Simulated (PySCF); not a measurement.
Chain-length series, carbosilane methoxy/cyano (end groups after the name). All species are isolated molecules in the gas phase. One relaxed conformer stands for each flexible species; it need not be the lowest. Strings in code marks are SMILES.

Method: CAM-B3LYP-D3(BJ)/def2-TZVP // B3LYP-D3(BJ)/def2-SVP run with PySCF. Excitations are Tamm–Dancoff values on a coarser integration grid. The basis has no diffuse functions, so Rydberg states are missing or too high.

```csv
species,S1 oscillator strength,HOMO–LUMO gap (eV),S1–T1 gap (TDA) (eV)
n = 1 (`[SiH2](CC#N)OC`),0.001,11.02,1.16
n = 2 (`CO[SiH2]C[SiH2]CC#N`),0.001,10.60,1.06
n = 3 (`[SiH2](C[SiH2]C[SiH2]OC)CC#N`),0.002,10.47,1.09
```
